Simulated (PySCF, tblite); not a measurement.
Isomers of C7H7F. Method: GFN2-xTB as coded in tblite; computed harmonic values from a numerical Hessian at the method's own geometry, unscaled. Errors from tens to a few hundred cm⁻¹ against measured bands are possible. One conformer each.

Electronic energies: PBE0/pcSseg-1 single points on the GFN2-xTB geometries (PySCF, gas phase).

| SMILES | electronic energy, lowest = 0 (kcal/mol) |
| --- | --- |
| C#C[C@@H]1C(F)=C[C@H]1C | 7.6 |
| C#C[C@]1(CF)[C@@H]2C[C@@H]21 | 25.4 |
| C=CC#C/C=C/CF | 0.0 |
| CC#CC1=C(CF)C1 | 23.0 |
| C#CC[C@@](C)(F)C#C | 20.8 |

Q: How do GFN2-xTB zero-point energies change the relative energies?

A: 
```tsv
SMILES	ZPE (kcal/mol)	of it from modes above 1550 cm⁻¹	electronic (kcal/mol)	with ZPE, lowest = 0 (kcal/mol)	lowest mode (cm⁻¹)	rings
C=CC#C/C=C/CF	70.1	38.4	0.0	0.0	39	0
C#C[C@@H]1C(F)=C[C@H]1C	71.6	36.6	7.6	9.1	102	1
C#CC[C@@](C)(F)C#C	69.7	37.8	20.8	20.3	53	0
CC#CC1=C(CF)C1	70.4	35.8	23.0	23.3	43	1
C#C[C@]1(CF)[C@@H]2C[C@@H]21	71.2	34.3	25.4	26.4	65	2
```

The zero-point energies span 1.9 kcal/mol, from `C#CC[C@@](C)(F)C#C` to `C#C[C@@H]1C(F)=C[C@H]1C`. The order is unchanged.

Q: And how do the electronic energies of GFN2-xTB itself compare?

A: `C=CC#C/C=C/CF` 1.5; `C#C[C@@H]1C(F)=C[C@H]1C` 0.0; `C#CC[C@@](C)(F)C#C` 13.7; `CC#CC1=C(CF)C1` 16.9; `C#C[C@]1(CF)[C@@H]2C[C@@H]21` 17.9 kcal/mol, lowest = 0. Against the energies above, taken from the same isomer `C=CC#C/C=C/CF`, the largest difference is 9.1 kcal/mol.

Q: What do entropy and thermal enthalpy add at 298.15 K and 1 bar (rigid rotor, harmonic oscillator, one conformer each)?

A: 
| SMILES | point group | symmetry number | S (cal/(mol K)) | H − H(0) (kcal/mol) | ZPE + H − H(0) − TS (kcal/mol) |
| --- | --- | --- | --- | --- | --- |
| C=CC#C/C=C/CF | C1 | 1 | 97.3 | 6.47 | 47.6 |
| C#C[C@@H]1C(F)=C[C@H]1C | C1 | 1 | 87.9 | 5.73 | 51.2 |
| C#CC[C@@](C)(F)C#C | C1 | 1 | 93.4 | 6.49 | 48.3 |
| CC#CC1=C(CF)C1 | C1 | 1 | 97.9 | 6.54 | 47.7 |
| C#C[C@]1(CF)[C@@H]2C[C@@H]21 | Cs | 1 | 87.6 | 5.62 | 50.7 |

Wall time of the runs with 15 atoms in the input: PBE0/pcSseg-1 NMR shielding in PySCF (5 runs), 44 to 57 s each. They ran on one thread of Arm Neoverse N1. The hosts were shared with other jobs.
